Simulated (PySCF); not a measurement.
# Mayer bond orders and bond lengths

Species: C6H13P.
Atom-mapped SMILES: `[CH2:1]=[CH:2][P:3]([CH3:4])[CH2:5][CH2:6][CH3:7]` (hydrogens: H8, H9 on C1; H10 on C2; H11, H12, H13 on C4; H14, H15 on C5; H16, H17 on C6; H18, H19, H20 on C7)

Structure used (GFN2-xTB), in Å, numbered top down from 1:
```
atom  x, y, z in Å
C1    -2.5518    1.4741   -0.5016
C2    -1.8102    0.5005   -0.0024
P3    -0.8733   -0.6645   -1.0528
C4    -1.4538   -2.2229   -0.2292
C5     0.7566   -0.5248   -0.1563
C6     1.4623    0.7842   -0.4909
C7     2.8107    0.8918    0.2108
H8    -2.6339    1.6250   -1.5657
H9    -3.1062    2.1577    0.1231
H10   -1.7314    0.3525    1.0713
H11   -1.3632   -2.1583    0.8547
H12   -2.4948   -2.3949   -0.4963
H13   -0.8598   -3.0585   -0.5947
H14    1.3748   -1.3712   -0.4701
H15    0.5930   -0.6046    0.9235
H16    0.8260    1.6223   -0.1935
H17    1.6039    0.8481   -1.5724
H18    3.4677    0.0808   -0.0971
H19    3.2939    1.8357   -0.0304
H20    2.6841    0.8376    1.2905
```

Bond orders from the PBE0/pcSseg-1 density (PySCF). Isolated species at its GFN2-xTB geometry (one conformer only).

**Question.** Where do the orders between heavy atoms depart from those drawn in the SMILES?

**Answer.** The largest departure is 0.063, at C6–C7 (drawn single, 1.063).

**Question.** Give the Mayer order of every bond between heavy atoms, beside its length.

**Answer.** 
```csv
bond,drawn as,length (Å),Mayer order
C1–C2,double,1.322,1.975
C2–P3,single,1.827,0.942
P3–C4,single,1.856,0.983
P3–C5,single,1.865,0.954
C5–C6,single,1.524,1.020
C6–C7,single,1.524,1.063
```

By pair of heavy elements: C–C: lowest C5–C6 (1.020, 1.524 Å), highest C1–C2 (1.975, 1.322 Å). C–P: lowest C2–P3 (0.942, 1.827 Å), highest P3–C4 (0.983, 1.856 Å); in 1 of the 3 pairs the longer bond (by over 0.003 Å) has the higher order (by 0.02 or more).

**Question.** And the bonds to hydrogen?

**Answer.** C–H: 0.92 to 0.97 (13 bonds).

**Question.** Sum the orders of all bonds at each heavy atom with more than one neighbour and set the sums beside the valence in the SMILES.

**Answer.** C1 3.881 (drawn 4), C2 3.841 (drawn 4), P3 2.879 (drawn 3), C4 3.846 (drawn 4), C5 3.851 (drawn 4), C6 3.978 (drawn 4), C7 3.968 (drawn 4). Orders between atoms that aren't bonded are not in these sums.

For a closed shell the Mayer order of atoms A and B is Σ (PS)μν (PS)νμ over the basis functions μ on A and ν on B, with P the density and S the overlap matrix.

These values come from a run that also computed NMR shieldings. Time: 24 s wall; peak memory 0.85 GiB. Hardware: one thread of an Arm Neoverse V2, no GPU, shared host.
